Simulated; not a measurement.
The gradient vanishes at this geometry of Ta(O)F2 (point group C2v).

```xyz
4

Ta     0.0912    -0.0318    -0.0196
O      1.8937    -0.6678    -0.3905
F     -0.9201    -0.2444     1.5640
F     -1.0648     0.9439    -1.1540
```
Charge 0, spin multiplicity 4.

### Question
A frequency calculation with r2SCAN/def2-TZVP with def2 ECPs, unrestricted follows. What does it show?

### Answer
Minimum. Harmonic wavenumbers (cm⁻¹): 56, 115, 170, 600, 654, 670. At this level the state lies 91.8 kcal/mol above the end found at multiplicity 2. At this point <S²> = 3.76. Spin–orbit coupling is left out, which matters for heavy atoms.
